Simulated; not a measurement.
Results of a calculation; reference values are marked as such.
Task: These are the eigenvalues of the occupied orbitals of an atom or ion with whole-number occupations (eV). Code: a radial shooting solver on a logarithmic mesh with Libxc functionals. Model: Dirac Kohn-Sham, PBE, spin-unpolarised, spherical densities, point nucleus.

| orbital | eigenvalue |
|---|---|
| 1s1/2 | -124279.6 |
| 2s1/2 | -25163.92 |
| 2p1/2 | -24349.21 |
| 2p3/2 | -20084.30 |
| 3s1/2 | -7989.359 |
| 3p1/2 | -7625.957 |
| 3p3/2 | -6622.671 |
| 3d3/2 | -6062.904 |
| 3d5/2 | -5861.647 |
| 4s1/2 | -3448.879 |
| 4p1/2 | -3285.786 |
| 4p3/2 | -2975.596 |
| 4d3/2 | -2724.942 |
| 4d5/2 | -2663.688 |
| 4f5/2 | -2361.187 |
| 4f7/2 | -2342.509 |

Which element is it, and in what charge state? The configuration may be excited. Open shells, if any, are shared by 2j + 1.

Result: Z = 94, plutonium, charge +47: Pu47+ in [Kr] 4d10 4f1. The list shows which subshells hold electrons but not how many an open one holds; the 1s level, -4567.2 hartree, gives Z - s = 95.6 by -(Z - s)^2/2, which with screening and relativity narrows Z to a few neighbours, and the depths of the outer levels then fix element, charge and occupations together.

Time and hardware: the calculation behind this took 0.17 s of wall time on one thread (processor not recorded).
